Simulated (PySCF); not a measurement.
C2HF2O2, doublet, at a GFN2-xTB geometry. Base run: TPSS/6-31G (PySCF).

Geometry (Å):
```xyz
7

O      1.0091     1.5016     0.0354
C      0.7116     0.3263     0.0406
O      1.6026    -0.6783     0.1216
C     -0.6348    -0.1614    -0.0390
F     -1.6810     0.6264    -0.1257
F     -0.9695    -1.4332    -0.0342
H      2.5003    -0.3145     0.1738
```
Charge 0, spin multiplicity 2.
Orbitals are unrestricted.
All else is at PySCF's defaults.
Base energy -426.80269 Eh.

Each row names what was changed in the base input (with any setting that the change needs).

| change | ΔE vs base (kcal/mol) | <S^2> | SCF cycles | dipole (D) |
|---|---|---|---|---|
| base | 0.000 | 0.755 | 14 | 1.53 |
| charge = 1; multiplicity = 3; reference = restricted open-shell | 256.0 | 2.000 | 18 | - |
| charge = 1; multiplicity = 3 | 254.8 | 2.006 | 13 | - |
| charge = 2; multiplicity = 2 | … | … | 14 | - |
| charge = 0; multiplicity = 6 | 354.1 | 8.758 | 13 | 1.59 |
| charge = 0; multiplicity = 4 | … | … | 12 | … |
| charge = 1; multiplicity = 1 | 215.5 | 0.000 | 14 | - |
| reference = restricted open-shell | 0.72 | 0.750 | 13 | 1.53 |
| charge = -1; multiplicity = 1 | -9.40 | 0.000 | 13 | - |

Question: What belongs in the gaps?

Answer: 
- charge = 2; multiplicity = 2, ΔE vs base (kcal/mol): 636.5
- charge = 2; multiplicity = 2, <S^2>: 0.757
- charge = 0; multiplicity = 4, ΔE vs base (kcal/mol): 155.4
- charge = 0; multiplicity = 4, <S^2>: 3.756
- charge = 0; multiplicity = 4, dipole (D): 2.51

Open shells are given as the SCF converged; they aren't shown to be the lowest states, and a large step between rows can be another state.

All states are at the same geometry, so the differences are vertical. Another spin state of an ion may lie lower. Anions depend strongly on diffuse functions, and one that lies above the neutral species isn't bound at this level. A row whose <S^2> is well above S(S+1) is a mixture of spin states.
